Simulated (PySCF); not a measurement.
Screening by computed properties: pick the candidate that meets the target.

All species are isolated and taken at one optimised geometry, non-relativistic unless stated. Electronic properties by PySCF.

The conformers computed, where there is a choice (atom-mapped SMILES and torsion angles):
- `[CH3:1][CH2:2][CH2:3][O:4][c:5]1[cH:6][cH:7][cH:8][cH:9][cH:10]1`: C1–C2–C3–O4 180°, C2–C3–O4–C5 180°, C3–O4–C5–C6 180°
- `[F:1][CH2:2][C@@H:3]1[CH2:4][C@H:5]1[SiH2:6][SiH2:7][PH2:8]`: F1–C2–C3–C4 156°, C4–C5–Si6–Si7 150°, C5–Si6–Si7–P8 34°, H–P8–Si7–Si6 -165°, H–P8–Si7–Si6 -72°
- `[CH:1]#[C:2][C:3]#[C:4][CH2:5][n:6]1[cH:7][cH:8][cH:9][cH:10]1`: C4–C5–N6–C7 88°
- `[CH3:1][CH2:2][O:3][Si@@H:4]([Cl:5])[C@H:6]([CH3:7])[O:8][CH3:9]`: C1–C2–O3–Si4 -156°, C2–O3–Si4–Cl5 47°, O3–Si4–C6–C7 -68°, Si4–C6–O8–C9 -164°
- `[F:1][C:2]([F:3])([F:4])[c:5]1[cH:6][cH:7][cH:8][c:9]2[cH:10][n:11][n:12][n:13]12`: F1–C2–C5–C6 119°
- `[CH3:1][CH2:2][c:3]1[cH:4][cH:5][c:6]([CH3:7])[cH:8][c:9]1[OH:10]`: C1–C2–C3–C4 94°, H–O10–C9–C8 1°
- `[CH3:1][O:2]/[C:3]([F:4])=[CH:5]\[NH:6][C:7]([CH3:8])=[O:9]`: C1–O2–C3–F4 -5°, C3–C5–N6–C7 -179°, C5–N6–C7–C8 180°

(1) Wanted: HOMO–LUMO gap between 5 eV and 6 eV (PBE0/pcSseg-1) and dipole moment below 2.4 D (PBE0/pcSseg-1), at GFN2-xTB geometries. Which candidate meets both?
A. `C#CC#CCN1C=CC=C1`
B. `FC[C@@H]1C[C@H]1[SiH2][SiH2]P`
C. `c1nccc2ccccc12`
D. `CCCOc1ccccc1`
E. `CCO[Si@@H](Cl)[C@H](C)OC`
F. `FC(F)(F)c1cccc2cnnn12`

(2) Wanted: smallest rotational constant between 0.6 GHz and 0.7 GHz (GFN2-xTB) and HOMO energy above -6.6 eV (PBE0/pcSseg-1), at GFN2-xTB geometries. Which candidate meets both?
A. `CO/C(F)=C\NC(C)=O`
B. `c1ccc2cnccc2c1`
C. `CCCOC1=CC=CC=C1`
D. `CCc1ccc(cc1O)C`

Answers

(1) A. Computed values:
| species | HOMO–LUMO gap | dipole moment |
| --- | --- | --- |
| FC(F)(F)c1cccc2cnnn12 | 4.94 eV | 6.00 D |
| c1nccc2ccccc12 | 5.20 eV | 2.57 D |
| C#CC#CCN1C=CC=C1 | 5.33 eV | 1.63 D |
| CCCOc1ccccc1 | 6.31 eV | 1.45 D |
| FC[C@@H]1C[C@H]1[SiH2][SiH2]P | 7.07 eV | 2.26 D |
| CCO[Si@@H](Cl)[C@H](C)OC | 8.56 eV | 2.10 D |

(2) A. Computed values:
| species | smallest rotational constant | HOMO energy |
| --- | --- | --- |
| CCCOC1=CC=CC=C1 | 0.531 GHz | -6.41 eV |
| CO/C(F)=C\NC(C)=O | 0.624 GHz | -5.88 eV |
| CCc1ccc(cc1O)C | 0.731 GHz | -6.28 eV |
| c1ccc2cnccc2c1 | 0.904 GHz | -6.79 eV |

Cost: 8 timed runs behind this (PBE0/pcSseg-1 NMR shielding; inputs of 17 to 22 atoms) needed 33 s to 2.4 min of wall time each (median 56 s), on one thread of various Arm Neoverse and Intel Xeon processors (where recorded). Some hosts were shared with other jobs, which can slow a run.
